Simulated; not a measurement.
The numbers below are computed, except where a source is named.
Fm I, 100 electrons, occupied as [Rn] 5f12 7s2. Level of theory: Dirac Kohn-Sham, PBE, spin-unpolarised, spherical densities, point nucleus; open shells fill j = l - 1/2 first (a radial shooting solver on a logarithmic mesh with Libxc functionals).

Normalised radial functions P(r) = r R(r) (large component), r in bohr:

```
   r/bohr * 6p1/2, o 5f5/2 (the largest magnitude, 0.982, reaches the edge; | marks zero, & curves that meet)
 0.002129                             o*
  0.00344                             o*
 0.005604                             o *
 0.009057                             o   *
  0.01464                             o    *
  0.02384                             o    *
  0.03853                             |o*
  0.06227                        *    | o
   0.1014                       *     |      o
   0.1639                             |     *       o
   0.2649                             |      *    o
   0.4316               *     o       |
   0.6975  o                          |*
    1.127     o                       |                          *
    1.836                 o           |                 *
    2.968                         o   |   *
    4.796                            o*
    7.813                             &
    12.63                             &
```

6p1/2: eigenvalue -36.268 eV, 4 radial nodes at r = 0.0451, 0.135, 0.311, 0.689 bohr, <r> = 1.40 bohr, 90 % of the charge inside 2.03 bohr. 5f5/2: eigenvalue -5.820 eV, 1 radial node at r = 0.367 bohr, <r> = 1.11 bohr, 90 % of the charge inside 1.79 bohr.

The run behind this took 0.22 s (wall time) on one thread (processor not recorded).
